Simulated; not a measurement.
Consider the formal exchange of groups at a B–Si bond: `CB[SiH2]S` + `BO` → `CBBO` + `[SiH3]S`.

Computed with an electronic-structure code on PBE0-D4/def2-TZVP structures; ΔE is electronic, products minus reactants. CCSD(T)/CBS is the MP2 limit (def2-TZVPP, def2-QZVPP) plus CCSD(T) − MP2 in def2-TZVPP, frozen cores. This one scheme is used for every species. DFT in def2-TZVPP. Each species was taken in one conformer, which may not be the lowest.

```csv
level,ΔE (eV)
BLYP-D4,0.15
BHLYP-D4,0.15
PBE,0.12
r2SCAN,0.13
HF/def2-SVP,0.12
MP2/def2-TZVPP,0.17
CCSD/def2-TZVPP,0.14
HF/CBS(def2),0.09
```

Problem. What does CCSD(T)/CBS give? (An estimate is asked.)

Solution. The calculation gave: +0.16 eV. The listed levels differ from it by -0.01, -0.01, -0.04, -0.03, -0.04, 0.01, -0.02, -0.07 eV.

Problem. What do rigid-rotor, harmonic-oscillator terms from PBE0-D4/def2-TZVP frequencies (298.15 K, 1 bar) make of the CCSD(T)/CBS value? (Estimate.)

Solution. Computed: ΔZPE = -0.01 eV, ΔH = +0.14 eV, ΔS = -1 J/(mol·K), ΔG = +0.14 eV.

Largest T1 diagnostic among the species: 0.014.

In def2-TZVPP, CCSD(T) changes the Hartree–Fock value by +0.06 eV (the triples alone add +0.01 eV) and MP2 changes it by +0.08 eV. The D4 term adds +0.06 eV with B3LYP and +0.03 eV with PBE0; it sums over pairs of atoms, weighted by their polarisabilities, and B3LYP, whose exchange is more repulsive, gets the larger term. Leaving LDA and LC-ωPBE aside and taking each functional with its dispersion term where it has one, the values, not all of them listed here, spread over 0.05 eV, from B97M-V to revPBE-D4.

B3LYP here is the variant with VWN-RPA as its local correlation; programs differ in this.

CCSD(T)/CBS has its own doubt, a few kJ/mol and more with outer-core shells, so smaller differences from it don't rank the levels.

Wall-clock times of runs on species here (5 to 11 atoms): revPBE-D4/def2-TZVPP single point (4 runs), 0.55 to 2.6 s each; CCSD(T)/def2-SVP single point (4 runs), 0.3 to 3.4 s each; PBE0-D4/def2-TZVPP single point (4 runs), 0.65 to 3.6 s each; B97M-V/def2-TZVPP single point (4 runs), 2.5 to 12 s each; CCSD(T)/def2-QZVPP single point, 37 s; PBE0-D4/def2-TZVP vibrational analysis (4 runs), 13 s to 2.7 min each. They ran on 2 threads of Arm Neoverse V2 (where recorded). Some hosts were shared, and the program was a development build.
